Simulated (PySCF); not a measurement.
## NQR parameters of TcBr(CO)5 (SMILES [O+]#[C-]->[Tc]([Br])(<-[C-]#[O+])(<-[C-]#[O+])(<-[C-]#[O+])<-[C-]#[O+])

Geometry:
```json
{"atom": "Tc1", "x (Å)": "0.010", "y (Å)": "-0.007", "z (Å)": "0.079"}
{"atom": "Br2", "x (Å)": "-0.016", "y (Å)": "-0.028", "z (Å)": "2.683"}
{"atom": "C3", "x (Å)": "0.024", "y (Å)": "0.005", "z (Å)": "-1.842"}
{"atom": "O4", "x (Å)": "0.029", "y (Å)": "0.012", "z (Å)": "-2.987"}
{"atom": "C5", "x (Å)": "2.003", "y (Å)": "0.013", "z (Å)": "0.225"}
{"atom": "O6", "x (Å)": "3.132", "y (Å)": "0.023", "z (Å)": "0.339"}
{"atom": "C7", "x (Å)": "-1.984", "y (Å)": "-0.028", "z (Å)": "0.193"}
{"atom": "O8", "x (Å)": "-3.114", "y (Å)": "-0.040", "z (Å)": "0.291"}
{"atom": "C9", "x (Å)": "-0.012", "y (Å)": "1.985", "z (Å)": "0.225"}
{"atom": "O10", "x (Å)": "-0.025", "y (Å)": "3.114", "z (Å)": "0.340"}
{"atom": "C11", "x (Å)": "0.029", "y (Å)": "-2.001", "z (Å)": "0.200"}
{"atom": "O12", "x (Å)": "0.038", "y (Å)": "-3.131", "z (Å)": "0.304"}
```

Calculated values (PySCF 2.14.0): field gradients with picture change, PBE0/pcSseg-1 (x2c-TZVPall-2c with s functions decontracted on Br, x2c-TZVPall-2c with s functions decontracted on Tc), two-component X2C with spin–orbit coupling (screened-nuclear two-electron part), gas phase, Gaussian nuclear model, PBE0-D3(BJ)/def2-SVP geometry.

Quadrupole moments (barn): 99Tc -0.129, 79Br 0.313, 17O -0.02558. Density functionals give field gradients at transition metals only roughly, most of all for d10 centres.

(1) Give Vzz, the asymmetry η and eQq/h.

(2) Where would the pure NQR of 79Br at Br2 lie?

(3) What do the heavy atoms' gradients become without picture change?

## Answers

(1) 
```json
{"nucleus": "99Tc", "atoms": "Tc1", "Vzz (au)": "0.310", "η": "0.01", "eQq/h (MHz)": "-9.39"}
{"nucleus": "79Br", "atoms": "Br2", "Vzz (au)": "5.021", "η": "0.00", "eQq/h (MHz)": "369.3"}
{"nucleus": "17O", "atoms": "O4", "Vzz (au)": "-0.161", "η": "0.00", "eQq/h (MHz)": "0.97"}
{"nucleus": "17O", "atoms": "O6/O8/O10/O12", "Vzz (au)": "-0.344", "η": "0.24", "eQq/h (MHz)": "2.07"}
```

(2) I = 3/2: ν = ½|eQq/h|(1 + η²/3)^½ = 185 MHz, an estimate for the free molecule; solids mostly lie some per cent lower.

(3) 
```csv
atoms,with picture change,without
Tc1,0.310,0.357
Br2,5.021,5.185
```

Vzz in au. Without picture change the untransformed operator acts on decoupled orbitals, whose amplitude near the nucleus is too large.

The PySCF run behind this (12 atoms in its input) took 17 min of wall time on one thread of Arm Neoverse V1, with a peak memory of 2.5 GiB. The host was shared with other jobs, which can slow a run.
